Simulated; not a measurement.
## A geometry optimisation of CHAlBF with B3LYP-D3(BJ)/def2-SVP

The starting geometry of this gas-phase singlet was optimised with GFN2-xTB.

```yaml
atoms:
  - { symbol: C, position_ang: [0.2478, -0.5175, -0.9881] }
  - { symbol: Al, position_ang: [-1.3184, -0.8220, -0.0891] }
  - { symbol: B, position_ang: [1.1124, -0.8652, -1.9725] }
  - { symbol: F, position_ang: [-2.7294, -1.0603, 0.7551] }
  - { symbol: H, position_ang: [2.0131, -0.8969, -2.6852] }
```

**Question.** Where would you expect an optimisation with B3LYP-D3(BJ)/def2-SVP to take it?

**Answer.** A new bond forms, giving a structure given below by its coordinates. Contacts that close: Al2–B3 (3.08 → 2.34 Å).

The energy falls by 0.36 eV over 15 steps:

```json
{"step": "1", "E − E(last) (eV)": "0.363"}
{"step": "3", "E − E(last) (eV)": "0.191"}
{"step": "4", "E − E(last) (eV)": "0.186"}
{"step": "6", "E − E(last) (eV)": "0.175"}
{"step": "7", "E − E(last) (eV)": "0.163"}
{"step": "9", "E − E(last) (eV)": "0.063"}
{"step": "10", "E − E(last) (eV)": "0.047"}
{"step": "12", "E − E(last) (eV)": "0.002"}
{"step": "13", "E − E(last) (eV)": "0.000"}
{"step": "15", "E − E(last) (eV)": "0.000"}
```

Final geometry (Å):

```xyz
5

C     0.5320    0.0855   -0.6317
Al   -0.9898   -0.7664   -0.2854
B     0.8813   -0.7435   -1.6821
F    -2.4342   -1.3900    0.2187
H     1.3363   -1.3476   -2.5995
```

Frequencies at the end are all real (lowest 166 cm⁻¹). Run with an electronic-structure code, 78 s on 1 thread of AMD EPYC (Zen 3), on a shared host.
